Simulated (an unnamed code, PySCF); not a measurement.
This unnamed-code input computes a CAM-B3LYP/def2-TZVPD energy:

Unnamed-code input:
```yaml
crystal:
  periodic: [false, false, false]
  atoms:
    - {symbol: C, position_ang: [1.56741911, 0.19226190, -0.24238186]}
    - {symbol: C, position_ang: [0.25541148, 0.08046390, 0.08999925]}
    - {symbol: C, position_ang: [-0.91196046, 0.43794183, 0.72246319]}
    - {symbol: C, position_ang: [-0.97167878, -0.65593163, -0.33290280]}
    - {symbol: H, position_ang: [2.04624097, -0.53299267, -0.89217095]}
    - {symbol: H, position_ang: [2.19702805, 0.97552997, 0.17314871]}
    - {symbol: H, position_ang: [-1.42213992, 1.39605464, 0.69285021]}
    - {symbol: H, position_ang: [-1.16542224, -1.69042698, -0.02450359]}
    - {symbol: H, position_ang: [-1.29085491, -0.47658087, -1.37239106]}
basis:
  gaussian:
    orbitals: def2-TZVPD
hamiltonian:
  xc: {name: CAM-B3LYP}
total_charge: -1
output: {forces: true}
```

### Question
Write the same calculation for PySCF and say what it gives.

### Answer

```python
from pyscf import gto, scf, dft

mol = gto.M(
    atom='''
    C     1.56741911    0.19226190   -0.24238186
    C     0.25541148    0.08046390    0.08999925
    C    -0.91196046    0.43794183    0.72246319
    C    -0.97167878   -0.65593163   -0.33290280
    H     2.04624097   -0.53299267   -0.89217095
    H     2.19702805    0.97552997    0.17314871
    H    -1.42213992    1.39605464    0.69285021
    H    -1.16542224   -1.69042698   -0.02450359
    H    -1.29085491   -0.47658087   -1.37239106
    ''',
    basis='def2-tzvpd',
    charge=-1,
    spin=0,
    verbose=4,
)

mf = dft.RKS(mol, xc='camb3lyp').density_fit(auxbasis='def2-universal-jkfit')
mf.grids.level = 3
mf.conv_tol = 1e-9
mf.max_cycle = 100
mf.max_memory = 1500
mf.kernel()
if not mf.converged:
    mf = mf.newton()
    mf.kernel(mf.make_rdm1())
mf.analyze()
```
It gives -155.28835 Eh, and the unnamed code -155.28829 Eh, a difference of 0.06 mEh, from the treatment of integrals and grids.
